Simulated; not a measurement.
Fe21+, 5 electrons, occupied as [He] 2s2 2p1. Calculated with a radial shooting solver on a logarithmic mesh with Libxc functionals: non-relativistic Kohn-Sham, r2SCAN, spin-polarised, spherical densities, point nucleus; open shells are filled with parallel spins first; meta-GGA in the generalised Kohn-Sham scheme.

Normalised radial functions P(r) = r R(r), r in bohr:

r,2p up
0.003444,0.0068
0.004593,0.0119
0.006176,0.0211
0.008237,0.0366
0.01099,0.0628
0.01465,0.1066
0.01954,0.1781
0.02607,0.2915
0.03477,0.4644
0.04674,0.7219
0.06234,1.0566
0.08315,1.4533
0.1109,1.8449
0.1479,2.1034
0.1973,2.0813
0.2631,1.7044
0.3538,1.0669
0.4718,0.4807
0.6293,0.1384
0.8394,0.0220

2p up: eigenvalue -1732.6 eV, 0 radial nodes, <r> = 0.212 bohr, 90 % of the charge inside 0.341 bohr.

Run time: the run behind this took 0.09 s of wall time on one thread (processor not recorded).
